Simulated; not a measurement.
Reactions of `[NH2][GaH][Br]`.

Isolated molecules relaxed with PBE0-D4/def2-TZVP; ΔE leaves out vibrations. CCSD(T)/CBS is the MP2 limit (def2-TZVPP, def2-QZVPP) plus CCSD(T) − MP2 in def2-TZVPP, frozen cores. This one scheme is used for every species. DFT in def2-TZVPP. For Br, Ga, Ge, Se outer-core shells are correlated without core-valence functions, which leaves a few kJ/mol of doubt a bond. Scalar relativity is left out up to krypton. Each species was taken in one conformer, which may not be the lowest. Close contacts that the SMILES don't draw, and that count in the energies: Ga···F 2.17 Å in `FC([SiH3])[O][GaH][Br]`.

```csv
reaction,CCSD(T)/CBS(def2) (kJ/mol)
`[NH2][GaH][Br]` + `BB(O)Br` → `[Br][GaH][Br]` + `BB(N)O`,-83
`[NH2][GaH][Br]` + `FCOC(F)[SiH3]` → `FC([SiH3])[O][GaH][Br]` + `NCF`,?
`[NH2][GaH][Br]` + `[NH2][Ge][O][SiH3]` → `[SiH3][O][GaH][Br]` + `[NH2][Ge][NH2]`,16
`[NH2][GaH][Br]` + H₂O → `[NH2][GaH][OH]` + HBr,80
`[NH2][GaH][Br]` + H₂ → `[NH2][GaH2]` + HBr,?
`[NH2][GaH][Br]` + HBr → `[Br][GaH][Br]` + NH₃,-79
`[NH2][GaH][Br]` + H₂ → `[GaH2][Br]` + NH₃,35
`[NH2][GaH][Br]` + `FC[SiH3]` → `[NH2][GaH2]` + `FC[SiH2]Br`,40
`[NH2][GaH][Br]` + H₂Se → `[NH2][GaH][SeH]` + HBr,?
`[NH2][GaH][Br]` + `O[SiH3]` → `[SiH3][O][GaH][Br]` + NH₃,-30
```

Q: Fill in the missing values. (An estimate is asked.)

A: Computed: `[NH2][GaH][Br]` + `FCOC(F)[SiH3]` → `FC([SiH3])[O][GaH][Br]` + `NCF`: -24.9 kJ/mol; `[NH2][GaH][Br]` + H₂ → `[NH2][GaH2]` + HBr: +119.2 kJ/mol; `[NH2][GaH][Br]` + H₂Se → `[NH2][GaH][SeH]` + HBr: +28.9 kJ/mol.

Largest T1 diagnostic: 0.014, for `[NH2][GaH2]`.

Wall times of runs on species here (2 to 12 atoms): PBE0-D4/def2-TZVPP single point (22 runs), 0.05 to 4.5 s each on 2 to 4 threads, plus one NVIDIA H100 GPU for one of the runs; PBE0-D4/def2-TZVP vibrational analysis (21 runs), 0.15 s to 2.5 min each on 2 to 4 threads, plus one NVIDIA H100 GPU for one of the runs. They ran on various AMD EPYC, Arm Neoverse and Intel Xeon processors (where recorded). Some hosts and some GPUs were shared, so the times are rough. The program was a development build.
